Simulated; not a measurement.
Mo4+, 38 electrons, occupied as [Kr] 4d1 5s1 (not the ground configuration).

All-electron calculation, scalar-relativistic Kohn-Sham, BP86, spin-polarised, spherical densities, finite nucleus; open shells are filled with parallel spins first (spin-orbit coupling, left out, can overturn this in heavy ions); Fermi nuclear charge, rms radius 4.4091 fm. Program: a radial shooting solver on a logarithmic mesh with Libxc functionals.

Energy parts (hartree):
| part | energy |
|---|---|
| total | -4045.80904 |
| kinetic | 4171.73825 |
| electron-nucleus | -9674.81785 |
| Hartree | 1579.87948 |
| exchange-correlation | -122.60893 |

Orbitals (lengths in bohr, moments of r in powers of bohr; <r^-3> diverges for s and p1/2):
| orbital | occ. | eigenvalue (hartree) | <r^-3> |
|---|---|---|---|
| 1s up | 1 | -730.6110 | - |
| 1s down | 1 | -730.6095 | - |
| 2s up | 1 | -104.9431 | - |
| 2s down | 1 | -104.9362 | - |
| 2p up | 3 | -94.03337 | 2552 |
| 2p down | 3 | -94.02792 | 2552 |
| 3s up | 1 | -19.52402 | - |
| 3s down | 1 | -19.51898 | - |
| 3p up | 3 | -15.94978 | 425.2 |
| 3p down | 3 | -15.94424 | 425.2 |
| 3d up | 5 | -10.13848 | 56.52 |
| 3d down | 5 | -10.13099 | 56.52 |
| 4s up | 1 | -4.28557 | - |
| 4s down | 1 | -4.24826 | - |
| 4p up | 3 | -3.29753 | 66.37 |
| 4p down | 3 | -3.25597 | 67.07 |
| 4d up | 1 | -1.86470 | 5.939 |
| 4d down | 0 | -1.81221 | 6.080 |
| 5s up | 1 | -1.45281 | - |
| 5s down | 0 | -1.38670 | - |
| 5p up | 0 | -1.18115 | 13.91 |
| 6s up | 0 | -0.69894 | - |

The highest occupied level is 5s up at -39.533 eV. The configuration is held as typed, so some empty levels lie below it. The density falls to 0.001 e/bohr^3 at r = 3.59 bohr. Spin moment in Bohr magnetons: 2. The electron density at the nucleus is 9.277e+04 e/bohr^3 (large components only).

Time and hardware: the run behind this needed 0.22 s on one thread of Arm Neoverse V2. The host was shared with other jobs, which can slow a run.
